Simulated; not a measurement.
Problem. All-electron atom: neutral thorium in [Rn] 6d2 7s2. Calculated with a radial shooting solver on a logarithmic mesh with Libxc functionals: scalar-relativistic Kohn-Sham, LDA (Slater exchange, Perdew-Wang correlation), spin-polarised, spherical densities, point nucleus; open shells are filled with parallel spins first (spin-orbit coupling, left out, can overturn this in heavy ions). Some entries of the table are withheld. Estimate them.

| orbital | occ. | eigenvalue (eV) | r(max) (bohr) |
|---|---|---|---|
| 1s down | 1 | -109981.3 | 0.008444 |
| 1s up | 1 | -109981.3 | 0.008444 |
| 2s up | 1 | -20395.40 | 0.04994 |
| 2s down | 1 | -20395.38 | 0.04994 |
| 2p up | 3 | -17066.03 | 0.04244 |
| 2p down | 3 | -17066.01 | 0.04244 |
| 3s up | 1 | -5111.344 | 0.1412 |
| 3s down | 1 | -5111.330 | 0.1412 |
| 3p up | 3 | -4182.375 | 0.1435 |
| 3p down | 3 | -4182.361 | 0.1435 |
| 3d up | 5 | -3350.151 | 0.1171 |
| 3d down | 5 | -3350.131 | 0.1171 |
| 4s up | 1 | -1284.207 | 0.3149 |
| 4s down | 1 | -1284.183 | 0.3149 |
| 4p up | 3 | -980.5740 | 0.3357 |
| 4p down | 3 | -980.5496 | 0.3357 |
| 4d up | 5 | -666.3321 | 0.3391 |
| 4d down | 5 | -666.3038 | 0.3392 |
| 4f up | 7 | -329.6462 | 0.2959 |
| 4f down | 7 | -329.6164 | 0.2959 |
| 5s up | 1 | -283.3108 | 0.6590 |
| 5s down | 1 | -283.2348 | 0.6590 |
| 5p up | 3 | -190.4979 | 0.7324 |
| 5p down | 3 | -190.4228 | 0.7324 |
| 5d up | 5 | -90.9283 | 0.8346 |
| 5d down | 5 | -90.8441 | 0.8347 |
| 6s up | 1 | -46.2657 | (1) |
| 6s down | 1 | -45.9109 | (2) |
| 6p up | 3 | (3) | 1.678 |
| 6p down | 3 | (4) | 1.671 |
| 7s up | 1 | -4.8191 | 3.475 |
| 7s down | 1 | -4.2039 | 3.535 |
| 6d up | 2 | -3.5164 | 2.440 |
| 6d down | 0 | -2.7516 | 2.433 |

Solution. 
(1) 6s up r(max) (bohr): 1.410
(2) 6s down r(max) (bohr): 1.407
(3) 6p up eigenvalue (eV): -23.6905
(4) 6p down eigenvalue (eV): -23.1000

Timing: the calculation behind this needed 3 s of wall time on one thread (processor not recorded).
